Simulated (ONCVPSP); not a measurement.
**Pseudopotential generation for nickel (Ni): ONCV, PBEsol, fully relativistic.**

| Property | Result |
| --- | --- |
| Element | nickel |
| Generator | ONCVPSP 4.0.1 |
| Type | optimised norm-conserving Vanderbilt (ONCV) |
| Functional | PBEsol |
| Relativity | fully relativistic |
| Frozen core | [Ne] |
| Valence charge | 18 |
| Reference configuration | 3s2 3p6 3d8 4s1.5 4p0.5 |
| Partial waves | 3s+4s: rc 1.40 bohr, ncon 5, nbas 8, qcut 10.1 1/bohr, 3 projectors, debl 3.7 Ha; 3p+4p: rc 1.25 bohr, ncon 4, nbas 9, qcut 11.9 1/bohr, 2 projectors; 3d: rc 1.00 bohr, ncon 4, nbas 9, qcut 18.5 1/bohr, 2 projectors, debl 0.8 Ha |
| Local potential | polynomial inside 0.80 bohr (lpopt 3, dvloc0 4 Ha) |
| Core correction | Teter function, fcfact 4.5, rcfact 1.5 |

Open shells are filled in proportion to 2j + 1.

All-electron outer shells of the reference configuration (PBEsol, scalar-relativistic, ld1.x):

| shell | level (eV) | outermost node (bohr) | outermost maximum (bohr) |
| --- | --- | --- | --- |
| 2s | -981.84 | 0.07 | 0.21 |
| 2p | -845.16 | – | 0.16 |
| 3s | -111.81 | 0.30 | 0.64 |
| 3p | -72.30 | 0.27 | 0.65 |
| 3d | -9.91 | – | 0.63 |
| 4s | -6.32 | 0.92 | 2.21 |
| 4p | -1.69 | 1.00 | 3.06 |

Estimate the cutoffs (Ha) at which the residual kinetic energy of the hardest occupied pseudo-wave falls to 1 and 0.1 mHa per electron.

112 Ha and 129 Ha.

Does the potential have ghost states?

No bound ghost flagged; no localised positive-energy state flagged.

Which valence shell sets the plane-wave cutoff?

3d: 112 Ha for 1 mHa per electron, against 43 Ha for 3p.

Its largest configuration-test error is +7.3 meV (3s2 3p6 3d7 4s2 4p1). 1 of 4 tests not solved or not reliable.

Cost: the ONCVPSP run behind this took 9.6 s of wall time on one thread (processor not recorded).
